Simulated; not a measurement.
Kinetic energies: the exact non-interacting value of the Kohn-Sham orbitals and orbital-free approximations, in hartree. Species: Md36+ [Kr] 4d10 4f14 5s2 5p3; Mc [Rn] 5f14 6d10 7s2 7p3; P [Ne] 3s2 3p3; Xe50+ [He] 2s2. All-electron calculation, non-relativistic Kohn-Sham, exchange-only B88, spin-polarised, spherical densities, point nucleus. Program: a radial shooting solver on a logarithmic mesh with Libxc functionals. Every spin shell is full or empty, so the densities are truly spherical. Functionals are evaluated on that one density, not self-consistently.

| functional | Md36+ | Mc | P | Xe50+ |
|---|---|---|---|---|
| exact | 31419.6 | 43584.2 | 340.711 | 3560.94 |
| Thomas-Fermi | 30056 | 41796 | 315.57 | 3159.0 |
| von Weizsacker | 10530 | 13650 | 210.90 | 3070.8 |
| TF + vW | 40586 | 55446 | 526.47 | 6229.8 |
| APBEK | 31445 | 43604 | 341.78 | 3503.8 |
| Thakkar | 31171 | 43203 | 340.68 | 3507.9 |
| Pearson | 31179 | 43262 | 335.26 | 3362.2 |
| DePristo-Kress | 31367 | 43494 | 340.93 | 3463.0 |
| Ernzerhof | 31289 | 43388 | 341.21 | 3568.0 |

Cost: 4 timed runs behind this took 0.08 to 0.41 s of wall time each, on one thread (processor not recorded).
